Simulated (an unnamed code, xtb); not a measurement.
One start relaxed at several levels (xtb for GFN2-xTB, else the unnamed code in def2-TZVP; the unnamed code runs restricted): trigermane (intended: SMILES [GeH3][GeH2][GeH3]), torsions set: Ge1-Ge2-Ge3-H9 = -60 deg, H4-Ge1-Ge2-Ge3 = 180 deg.

```xyz
11

Ge    -0.7754     1.5252    -1.1065
Ge     0.8180    -0.1106    -0.4294
Ge     0.1743    -1.4486     1.4275
H     -0.3578     2.3635    -2.2796
H     -2.0951     0.9235    -1.5037
H     -1.1115     2.5123    -0.0240
H      2.1493     0.5559    -0.1665
H      1.1354    -1.0001    -1.6110
H     -0.0817    -0.6302     2.6576
H      1.2222    -2.4480     1.8321
H     -1.0778    -2.2429     1.2037
```
Charge 0, spin multiplicity 1.

Bonds are judged by distance (1.2 times the sum of covalent radii, 1.32 for bridging hydrogen, 1.5 where pieces are held stiffly; atoms across a flat four-ring of two O, N, S or halogen bridges, and doubly bridged s-block atoms, are not joined).

```tsv
level	first stationary point	lowering from it (kcal/mol)	final structure	point group	Ge–Ge bonds (Å)	Ge–H bonds (Å)	lowest mode (cm⁻¹)	rough cost (core-s, shared machine)
GFN2-xTB	minimum	0.0	same bonds	C2v	2.381	1.499 to 1.513	27	-
PBE	minimum	0.0	same bonds	C2v	2.439	1.548 to 1.551	61	200
PBE0	minimum	0.0	same bonds	C2v	2.425	1.538 to 1.541	63	500
```
